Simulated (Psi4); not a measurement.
Input for Psi4:
```
memory 2 GB

molecule {
0 1
  O    -0.00874070    1.09829644    0.01643599
  H    -0.94458229    1.33506531    0.00439258
  Cl    0.05967693   -0.59537863   -0.00799297
}

set basis cc-pvdz

energy('blyp')
print_variables()
```

### Question
What does this run give for the dipole moment, nuclear repulsion energy, number of basis functions?

### Answer

```yaml
dipole_moment: 1.60 D
nuclear_repulsion_energy: 50.9724 Eh
number_of_basis_functions: 37
```
